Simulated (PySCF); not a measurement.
## SMILES O=C[C@@]12CCC[C@@H]1C2, C7H10O

Geometry:
```json
{"atom": "O1", "x (Å)": "2.253", "y (Å)": "-1.820", "z (Å)": "1.062"}
{"atom": "C2", "x (Å)": "2.049", "y (Å)": "-0.752", "z (Å)": "0.545"}
{"atom": "C3", "x (Å)": "0.778", "y (Å)": "-0.311", "z (Å)": "-0.027"}
{"atom": "C4", "x (Å)": "-0.411", "y (Å)": "-1.252", "z (Å)": "0.002"}
{"atom": "C5", "x (Å)": "-1.644", "y (Å)": "-0.348", "z (Å)": "-0.119"}
{"atom": "C6", "x (Å)": "-1.226", "y (Å)": "1.004", "z (Å)": "0.475"}
{"atom": "C7", "x (Å)": "0.262", "y (Å)": "1.101", "z (Å)": "0.230"}
{"atom": "C8", "x (Å)": "0.782", "y (Å)": "0.744", "z (Å)": "-1.115"}
{"atom": "H9", "x (Å)": "2.855", "y (Å)": "0.009", "z (Å)": "0.471"}
{"atom": "H10", "x (Å)": "-0.366", "y (Å)": "-1.992", "z (Å)": "-0.796"}
{"atom": "H11", "x (Å)": "-0.403", "y (Å)": "-1.785", "z (Å)": "0.954"}
{"atom": "H12", "x (Å)": "-1.918", "y (Å)": "-0.225", "z (Å)": "-1.167"}
{"atom": "H13", "x (Å)": "-2.505", "y (Å)": "-0.767", "z (Å)": "0.398"}
{"atom": "H14", "x (Å)": "-1.410", "y (Å)": "1.023", "z (Å)": "1.551"}
{"atom": "H15", "x (Å)": "-1.772", "y (Å)": "1.833", "z (Å)": "0.023"}
{"atom": "H16", "x (Å)": "0.828", "y (Å)": "1.787", "z (Å)": "0.844"}
{"atom": "H17", "x (Å)": "1.741", "y (Å)": "1.144", "z (Å)": "-1.406"}
{"atom": "H18", "x (Å)": "0.096", "y (Å)": "0.613", "z (Å)": "-1.936"}
```

The calculation used PySCF 2.14.0, TDDFT wB97X-D/def2-SVPD circular dichroism and optical rotation, one conformer, gas phase. Geometry: GFN2-xTB.

The molecule is flexible and this is one conformer; a measurement averages over conformers. Singlets 7 and 8 lie within 0.01 eV of each other, so their separate moments and overlaps can depend on how they mix.

(1) Draw the ECD and absorption spectra from the lowest 16 states, each a Gaussian of half-width 0.35 eV at 1/e height.

Answers

(1) 
```
E (eV)  λ (nm)  Δε (L mol⁻¹ cm⁻¹)  ε (L mol⁻¹ cm⁻¹)
  3.96     313              +0.21              1.62
  4.06     305              +0.43              3.38
  4.16     298              +0.76              5.99
  4.26     291              +1.15              9.01
  4.36     284              +1.47              11.5
  4.46     278              +1.59              12.5
  4.56     272              +1.47              11.5
  4.66     266              +1.15              9.01
  4.76     260              +0.76              5.99
  4.86     255              +0.43              3.38
  4.96     250              +0.21              1.62
  5.06     245              +0.08             0.661
  5.16     240              +0.03             0.229
  5.26     235              +0.01            0.0673
  5.36     231               0.00                 0
  5.46     227               0.00                 0
  5.56     223               0.00                 0
  5.66     219               0.00                 0
  5.76     215               0.00             0.306
  5.86     211               0.00               1.8
  5.96     208              -0.01              8.99
  6.06     204              -0.05              38.1
  6.16     201              -0.18               138
  6.26     198              -0.54               421
  6.36     195              -1.40              1100
  6.46     192              -3.08              2420
  6.56     189              -5.78              4540
  6.66     186              -9.19              7240
  6.76     183             -12.38              9820
  6.86     181             -14.12             11300
  6.96     178             -13.63             11200
  7.06     175             -11.16              9500
  7.16     173              -7.94              7160
  7.26     171              -5.35              5070
  7.36     168              -4.11              3730
  7.46     166              -4.02              3070
  7.56     164              -4.32              2730
  7.66     162              -4.36              2400
  7.76     160              -4.05              2030
  7.86     158              -3.76              1800
  7.96     156              -3.99              1960
  8.06     154              -4.94              2600
  8.16     152              -6.30              3630
  8.26     150              -7.39              4720
  8.36     148              -7.43              5510
  8.46     146              -5.95              5790
  8.56     145              -3.11              5670
  8.66     143              +0.48              5430
  8.76     141              +4.11              5320
  8.86     140              +7.25              5300
  8.96     138              +9.54              5160
```
Δε uses R in velocity form, ε uses f in length form. Only the states computed contribute, so the short-wavelength end is incomplete.

The PySCF run behind this (18 atoms in its input) took 2.2 min on one thread of Arm Neoverse V2, with a peak memory of 1.1 GiB. The host was shared with other jobs.
